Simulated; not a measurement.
All-electron atom: Pa IV in [Xe] 4f14 5d10 5f2 6s1.75 6p6 6f0.25 (fractional occupations, a model configuration). Calculated with a radial shooting solver on a logarithmic mesh with Libxc functionals: scalar-relativistic Kohn-Sham, LDA (Slater exchange, Perdew-Wang correlation), spin-polarised, spherical densities, point nucleus; open shells are filled with parallel spins first (spin-orbit coupling, left out, can overturn this in heavy ions).

Normalised radial functions P(r) = r R(r), r in bohr:

r	6p down
0.002831	0.0108
0.00393	0.0180
0.005455	0.0295
0.007573	0.0473
0.01043	0.0722
0.01448	0.1055
0.0201	0.1411
0.0279	0.1630
0.03873	0.1427
0.05376	0.0504
0.07404	-0.1002
0.1028	-0.2202
0.1427	-0.1472
0.1981	0.1363
0.2749	0.3174
0.3817	0.0560
0.5256	-0.3903
0.7296	-0.3743
1.013	0.2506
1.406	0.8155
1.952	0.8083
2.688	0.4372
3.731	0.1233
5.18	0.0159
7.191	0.0007
9.982	0.0000
13.86	0.0000

6p down: eigenvalue -45.496 eV, 4 radial nodes at r = 0.0604, 0.172, 0.397, 0.905 bohr, <r> = 1.82 bohr, 90 % of the charge inside 2.60 bohr.

The run behind this needed 0.4 s on one thread of Arm Neoverse V2. The host was shared with other jobs, which can slow a run.
